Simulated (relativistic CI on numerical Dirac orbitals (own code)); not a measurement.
# Rg⁴³⁺: sensitivity of the levels to the model

Base calculation: Dirac-Coulomb-Breit CI, orbitals from a KLI potential per configuration, model QED (radiative potential, 1s self-energy scaled to tabulated hydrogen-like ionisation energies up to Z = 110 and extrapolated), unscaled Slater integrals.

CI space (outside the closed core [Kr] 4d10 4f14): 5s²5p⁶, 5s²5p⁵5d, 5s²5p⁵5f, 5s5p⁶5d, 5s²5p⁵5g, 5s5p⁶5f, 5s²5p⁵6s, 5s5p⁶5g, 5p⁶5d², 5p⁵5d³, 5p⁵5d²5f, 5p⁵5d²5g, 5p⁵5d²6s. Double excitations out of closed p, d and f shells are left out; levels of such configurations are missing from the list, as are those of other unlisted configurations, and high levels can miss mixing partners.

Variants: (1) only the first 3 configurations. Shifts of the energy above 5s²5p⁶ ¹S0, in eV, for the lowest level and the first level of each name with at least 55 % of one term (blank where a level changes its place among those of its configuration and J or its character, or is not in the variant):

```tsv
Level	Base	Δ(1)
5s²5p⁶ ¹S0	0.000	0.000
5s²5p⁵5d ³P°0	157.665	-0.019
5s²5p⁵5d ³P°1	162.769	-0.020
5s²5p⁵5d ³F°4	201.289	+0.261
5s²5p⁵5d ³D°3	208.186	+0.002
5s²5p⁵5d ¹P°1	224.861	+0.024
5s²5p⁵5d ³F°2	406.757	+0.415
5s²5p⁵5f ³D1	409.839	+1.479
5s²5p⁵5f ³D2	414.775	+0.874
5s²5p⁵5f ³G4	415.694	+0.120
5s²5p⁵5f ³G5	424.204	+0.167
5s²5p⁵5f ³F4	430.177	+0.023
5s²5p⁵5f ¹D2	433.358	+0.247
5s²5p⁵6s ³P°2	505.637	
5s²5p⁵6s ¹P°1	507.997	
5s5p⁶5d ³D1	529.983	
5s5p⁶5d ³D2	532.302	
5s5p⁶5d ³D3	568.487	
5s5p⁶5d ¹D2	574.851	
5s²5p⁵5g ³F°2	624.491	
5s²5p⁵5g ³F°3	627.582	
5s²5p⁵5g ³H°5	628.403
```

At this charge energies of transitions that change n are usually good to better than 1 %, and those within a shell (Δn = 0) to a few per cent.

Ionisation energy from the two ground configurations alone: base 1771.51 eV.

LS names give the leading component of a level, which can be under half, so a name can repeat, a term be missing and a line seem to break the LS rules.

Timing: of two timed runs behind this, the shorter took 0.16 s of wall time and the longer 0.99 s, on one thread of Intel Xeon 6975P-C (Granite Rapids). The hosts were shared with other jobs, which can slow a run.
